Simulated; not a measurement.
`CBC(Cl)Br` + `N[SiH3]` → `CBN[SiH3]` + `ClCBr`  (ligand exchange at a B–C bond)

Computed with an electronic-structure code on PBE0-D4/def2-TZVP structures; ΔE is electronic, products minus reactants. CCSD(T)/CBS adds triple-zeta CCSD(T) − MP2 to the extrapolated MP2 energy (def2 sets, frozen cores). This one scheme is used for every species. DFT in def2-TZVPP. For Br outer-core shells are correlated without core-valence functions, which leaves a few kJ/mol of doubt a bond. Scalar relativity is left out up to krypton. Each species was taken in one conformer, which may not be the lowest. Close contacts that the SMILES don't draw, and that count in the energies: Br···B 2.46 Å in `CBC(Cl)Br`.

```json
{"level": "ωB97X-V", "ΔE (kcal/mol)": "-26.9"}
{"level": "MP2/def2-QZVPP", "ΔE (kcal/mol)": "-25.1"}
{"level": "MP2/CBS(def2)", "ΔE (kcal/mol)": "-24.9"}
{"level": "CCSD/CBS(def2)", "ΔE (kcal/mol)": "-26.6"}
```

What does CCSD(T)/CBS give? (Best estimate.)

The calculation gave: -25.8 kcal/mol. The listed levels differ from it by -1.1, 0.7, 0.9, -0.8 kcal/mol.

Largest T1 diagnostic among the species: 0.012.

In def2-TZVPP, CCSD(T) changes the Hartree–Fock value by +4.5 kcal/mol (the triples alone add +0.9 kcal/mol) and MP2 changes it by +5.4 kcal/mol. The D4 term adds +0.9 kcal/mol with B3LYP and +0.5 kcal/mol with PBE0; it sums over pairs of atoms, weighted by their polarisabilities, and B3LYP, whose exchange is more repulsive, gets the larger term. From PBE to PBE0 (25 % exact exchange), in def2-TZVPP and without D4, ΔE moves by −1.0 kcal/mol.

B3LYP here is the variant with VWN-RPA as its local correlation; programs differ in this.

CCSD(T)/CBS has its own doubt, a few kJ/mol and more with outer-core shells, so smaller differences from it don't rank the levels.

Wall times of runs on species here (5 to 12 atoms): PBE0-D4/def2-TZVPP single point (4 runs), 0.6 to 4.3 s each; PBE0-D4/def2-TZVP vibrational analysis (3 runs), 15 s to 2.7 min each; PBE0-D4/def2-TZVP relaxation (4 runs), 4 to 87 s each; CCSD(T)/def2-TZVPP single point (4 runs), 3.6 s to 7.4 min each. They ran on 2 to 4 threads of Arm Neoverse V1 or Arm Neoverse V2. The hosts were shared, so the times are rough. The program was a development build.
